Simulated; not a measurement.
Values are calculated unless marked as measured or tabulated.
Species: Ra+. Configuration: [Rn] 7s0.5 7p0.5 (fractional occupations, a model configuration). Level of theory: Dirac Kohn-Sham, PBE, spin-unpolarised, spherical densities, finite nucleus; open shells fill j = l - 1/2 first; Fermi nuclear charge, rms radius 5.7211 fm (a radial shooting solver on a logarithmic mesh with Libxc functionals).

Radial electron density D(r) = 4 pi r^2 rho(r):

r (bohr),D(r) (e/bohr)
0.0007894,13.05
0.0009338,16.50
0.001096,20.54
0.001296,25.68
0.001533,31.90
0.001799,38.93
0.002129,47.55
0.002498,56.96
0.002955,68.01
0.003496,80.02
0.004102,91.95
0.004852,104.3
0.005694,115.2
0.006736,124.6
0.007968,131.0
0.009351,133.4
0.01106,132.0
0.01298,127.6
0.01536,121.8
0.01816,117.8
0.02132,118.6
0.02522,126.5
0.02959,140.0
0.035,156.0
0.04141,167.0
0.04859,167.0
0.05748,155.8
0.06746,141.7
0.0798,134.9
0.09439,142.8
0.1108,156.8
0.131,160.7
0.155,142.5
0.1819,114.4
0.2152,96.89
0.2525,101.3
0.2987,112.7
0.3534,107.6
0.4147,83.96
0.4905,56.12
0.5756,40.50
0.6809,34.68
0.8055,30.50
0.9453,23.85
1.118,16.31
1.312,11.30
1.552,8.402
1.836,6.406
2.155,4.505
2.549,2.650
2.991,1.396
3.539,0.6951
4.186,0.4018
4.912,0.2720
5.811,0.1702
6.819,0.09022
8.067,0.03584
9.542,0.01036
11.2,0.002232
13.25,0.0002915

D(r) has 4 maxima, at r = 0.00958, 0.0449, 0.125, 0.313 bohr, and minima at 0.0192, 0.0792, 0.224 bohr, inside which lie 2.05, 10.93, 30.15 electrons.

Timing: the calculation behind this took 0.22 s on one thread (processor not recorded).
